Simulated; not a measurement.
Reaction (cleavage of the Ge–Si bond): `F[C@H]1O[Si@H]1[GeH3]` + `[CH3][AlH][SH]` → `[CH3][AlH][S][GeH3]` + `FC1O[SiH2]1`

Gas-phase electronic energies from the program, PBE0-D4/def2-TZVP geometries. CCSD(T)/CBS adds triple-zeta CCSD(T) − MP2 to the extrapolated MP2 energy (def2 sets, frozen cores). This one scheme is used for every species. Functionals use def2-TZVPP. HSE06 is defined as in plane-wave codes. For Ge outer-core shells are correlated without core-valence functions, which leaves a few kJ/mol of doubt a bond. Scalar relativity is left out up to krypton. One conformer a species, not always the lowest.

(1) Is it downhill or uphill in electronic energy at CCSD(T)/CBS, and by how much? (Best estimate.)

(2) What do these levels give: HSE06-D4, BLYP, r2SCANh, HSE06, BHLYP, LC-ωPBE, HF/def2-SVP, HF/def2-TZVPP, SCS-MP2/def2-TZVPP, MP2/def2-QZVPP, HF/CBS(def2), CCSD/CBS(def2)? (An estimate is asked.)

Largest T1 diagnostic among the species: 0.015.

## Answers

(1) The program gave: Downhill: ΔE = -0.29 eV.

(2) Computed: HSE06-D4 -0.23, BLYP -0.17, r2SCANh -0.25, HSE06 -0.21, BHLYP -0.29, LC-ωPBE -0.23, HF/def2-SVP -0.38, HF/def2-TZVPP -0.40, SCS-MP2/def2-TZVPP -0.37, MP2/def2-QZVPP -0.37, HF/CBS(def2) -0.40, CCSD/CBS(def2) -0.29 eV.

The D4 term adds −0.05 eV with B3LYP and −0.02 eV with PBE0; it sums over pairs of atoms, weighted by their polarisabilities, and B3LYP, whose exchange is more repulsive, gets the larger term. From BLYP to BHLYP (50 % exact exchange), in def2-TZVPP and without D4, ΔE moves by −0.12 eV. Leaving LDA and LC-ωPBE aside and taking each functional with its dispersion term where it has one, the values, not all of them listed here, spread over 0.16 eV, from BHLYP-D4 to PBE-D4.

B3LYP here is the variant with VWN-RPA as its local correlation; programs differ in this.

Wall times of runs on species here (7 to 11 atoms): PBE-D4/def2-TZVPP single point (4 runs), 2.2 to 3.5 s each; BHLYP-D4/def2-TZVPP single point (4 runs), 2.4 to 4 s each; MP2/def2-QZVPP single point (3 runs), 13 to 29 s each; PBE0-D4/def2-TZVP vibrational analysis (4 runs), 78 s to 3 min each. They ran on 2 to 4 threads of Arm Neoverse V1 or Arm Neoverse V2 (where recorded). Some hosts were shared, and the program was a development build.
